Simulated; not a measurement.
`[F][InH2]` + `[AlH2][CH2]C(Cl)Cl` → `Cl[CH](Cl)[InH2]` + `F[CH2][AlH2]`  (redistribution)

Calculated with an electronic-structure code (gas phase, PBE0-D4/def2-TZVP geometries, no zero-point term in ΔE). CCSD(T)/CBS adds triple-zeta CCSD(T) − MP2 to the extrapolated MP2 energy (def2 sets, frozen cores). DFT in def2-TZVPP. B3LYP here is the variant with VWN-RPA as its local correlation; programs differ in this. Elements past krypton have def2 core potentials. For In outer-core shells are correlated without core-valence functions, which leaves a few kJ/mol of doubt a bond. One conformer a species, not always the lowest. Close contacts that the SMILES don't draw, and that count in the energies: Cl···Al 2.53 Å in `[AlH2][CH2]C(Cl)Cl`.

| level | ΔE (kJ/mol) | difference from CCSD(T)/CBS |
| --- | --- | --- |
| r2SCAN | 211.6 | 8.0 |
| PBE0 | 200.6 | -3.0 |
| B3LYP | 192.0 | -11.6 |
| MP2/def2-TZVPP | 211.8 | 8.2 |
| SCS-MP2/def2-TZVPP | 204.1 | 0.5 |
| HF/def2-QZVPP | 188.2 | -15.4 |
| MP2/def2-QZVPP | 213.6 | 10.0 |
| SCS-MP2/def2-QZVPP | 206.0 | 2.4 |
| HF/CBS(def2) | 188.4 | -15.2 |
| MP2/CBS(def2) | 214.0 | 10.4 |
| CCSD(T)/CBS | 203.6 | 0 |

Largest T1 diagnostic among the species: 0.016.

In def2-TZVPP, CCSD(T) changes the Hartree–Fock value by +14.8 kJ/mol (the triples alone add +3.9 kJ/mol) and MP2 changes it by +25.2 kJ/mol. The D4 term adds +6.0 kJ/mol with B3LYP and +3.2 kJ/mol with PBE0; it sums over pairs of atoms, weighted by their polarisabilities, and B3LYP, whose exchange is more repulsive, gets the larger term.

CCSD(T)/CBS has its own doubt, a few kJ/mol and more with outer-core shells, so smaller differences from it don't rank the levels.

Wall-clock times of runs on species here (4 to 10 atoms): PBE0-D4/def2-TZVPP single point (4 runs), 0.9 to 4.6 s each on 2 to 4 threads; PBE0-D4/def2-TZVP relaxation (4 runs), 6 to 75 s each on 2 to 4 threads; PBE0-D4/def2-TZVP vibrational analysis (3 runs), 18 s to 2.9 min each on 2 threads; CCSD(T)/def2-TZVPP single point (4 runs), 5.5 s to 2.5 min each on 2 to 4 threads. The processor was Arm Neoverse V1 (where recorded). Some hosts were shared, so the times are rough. The program was a development build.
